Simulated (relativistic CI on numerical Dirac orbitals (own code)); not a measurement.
Computed by Dirac-Coulomb-Breit CI, orbitals from a KLI potential per configuration, model QED, unscaled Slater integrals (own radial code, finite nucleus).

CI space (outside the closed core [Xe] 4f14 5d10): 5f14.6s2.6p6, 5f14.6s2.6p5.6d, 5f14.6s2.6p5.6f, 5f14.6s.6p6.6d, 5f13.6s2.6p6.6d, 5f14.6s2.6p5.7s, 5f13.6s2.6p6.5g, 5f14.6s2.6p5.6g, 5f13.6s2.6p6.7s, 5f14.6s.6p6.6f, 5f14.6s2.6p5.7p, 5f14.6s2.6p5.5g, 5f13.6s2.6p6.7p, 5f13.6s2.6p6.6f, 5f14.6s.6p6.6g, 5f14.6s2.6p5.7d, 5f14.6s2.6p5.8s, 5f14.6p6.6d2, 5f14.6p5.6d3, 5f14.6p5.6d2.6f, 5f13.6p6.6d3, 5f14.6p5.6d2.7s, 5f13.6p6.5g.6d2. Double excitations out of closed p, d and f shells are left out; levels of such configurations are missing from the list, as are those of other unlisted configurations, and high levels can miss mixing partners. These lack a partner that the ground configuration has and come out too high: 5f14.6s2.6p5.6g, 5f13.6s2.6p6.7s, 5f14.6s2.6p5.7p, 5f14.6s2.6p5.5g, 5f13.6s2.6p6.7p.

At this charge energies of transitions that change n are usually good to better than 1 %, and those within a shell (Δn = 0) to a few per cent. Levels and lines within the n = 5 or 6 shells can be off by up to 10 % or somewhat more, and those that change n by about 2 %, since core polarisation is missing.

Outline of the computed level scheme of Fl XV. Lowest level of each configuration: 5f14.6s2.6p6 1S_0 at 0.000 eV; 5f14.6s2.6p5.6d 3P°_0 at 54.775 eV; 5f14.6s2.6p5.7s 3P°_2 at 89.888 eV; 5f13.6s2.6p6.6d 3P°_2 at 100.655 eV; 5f14.6s2.6p5.7p 3P_1 at 108.079 eV; 5f14.6s2.6p5.6f 3D_1 at 127.615 eV.

Some strong electric-dipole decays among the lowest 45 levels: 5f14.6s2.6p5.6d 3D°_1 → 5f14.6s2.6p6 1S_0 (8.1e+11 s⁻¹); 5f13.6s2.6p6.6d 1P°_1 → 5f14.6s2.6p6 1S_0 (2.7e+11 s⁻¹); 5f14.6s2.6p5.6d 1P°_1 → 5f14.6s2.6p6 1S_0 (2.3e+11 s⁻¹); 5f14.6s2.6p5.6f 3G_4 → 5f14.6s2.6p5.6d 3F°_3 (2.2e+11 s⁻¹); 5f14.6s2.6p5.6f 3G_5 → 5f14.6s2.6p5.6d 3F°_4 (2.1e+11 s⁻¹); 5f14.6s2.6p5.7s 1P°_1 → 5f14.6s2.6p6 1S_0 (1.8e+11 s⁻¹); 5f14.6s2.6p5.6f 3F_3 → 5f14.6s2.6p5.6d 3D°_2 (1.5e+11 s⁻¹); 5f14.6s2.6p5.6f 3D_2 → 5f14.6s2.6p5.6d 3P°_1 (1.2e+11 s⁻¹).

LS names give the leading component of a level, which can be under half, so a name can repeat, a term be missing and a line seem to break the LS rules.

Cost: the run behind this needed 4.4 s (wall time) on one thread of Arm Neoverse V1. The host was shared, so the time is rough.
